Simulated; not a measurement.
Md34+, 67 electrons, occupied as [Kr] 4d10 4f14 5s2 5p5.

All-electron calculation, scalar-relativistic Kohn-Sham, PBE, spin-unpolarised, spherical densities, point nucleus. Program: a radial shooting solver on a logarithmic mesh with Libxc functionals.

Energy parts (hartree):
part                       energy
total                 -35126.4635
kinetic                43564.0301
electron-nucleus      -88253.0349
Hartree                10079.6974
exchange-correlation    -517.1561

Orbitals (lengths in bohr, moments of r in powers of bohr; <r^-3> diverges for s and p1/2):
[
 {"orbital": "1s", "occ.": "2", "eigenvalue (hartree)": "-5430.699", "<r^-3>": "-"},
 {"orbital": "2s", "occ.": "2", "eigenvalue (hartree)": "-1085.637", "<r^-3>": "-"},
 {"orbital": "2p", "occ.": "6", "eigenvalue (hartree)": "-873.7526", "<r^-3>": "71600"},
 {"orbital": "3s", "occ.": "2", "eigenvalue (hartree)": "-310.6185", "<r^-3>": "-"},
 {"orbital": "3p", "occ.": "6", "eigenvalue (hartree)": "-253.0527", "<r^-3>": "18100"},
 {"orbital": "3d", "occ.": "10", "eigenvalue (hartree)": "-210.9121", "<r^-3>": "1825"},
 {"orbital": "4s", "occ.": "2", "eigenvalue (hartree)": "-110.4856", "<r^-3>": "-"},
 {"orbital": "4p", "occ.": "6", "eigenvalue (hartree)": "-91.59252", "<r^-3>": "5102"},
 {"orbital": "4d", "occ.": "10", "eigenvalue (hartree)": "-75.40765", "<r^-3>": "482.4"},
 {"orbital": "4f", "occ.": "14", "eigenvalue (hartree)": "-59.32051", "<r^-3>": "113.6"},
 {"orbital": "5s", "occ.": "2", "eigenvalue (hartree)": "-51.66312", "<r^-3>": "-"},
 {"orbital": "5p", "occ.": "5", "eigenvalue (hartree)": "-44.76130", "<r^-3>": "1670"}
]

The highest occupied level is 5p at -1218.0 eV. For comparison, the ionisation energy in NIST's Atomic Spectra Database is 1210 eV (theoretical). In exact Kohn-Sham theory the highest level is minus the ionisation energy, but local and semilocal functionals leave it too shallow, through self-interaction and a potential that decays too fast; potentials with the right tail come closer.

Beside tabulated values, note that spin-unpolarised runs miss the spin-polarisation part of the exchange energy of open shells, and scalar-relativistic runs lack spin-orbit coupling.

Cost: the calculation behind this took 0.15 s of wall time on one thread (processor not recorded).
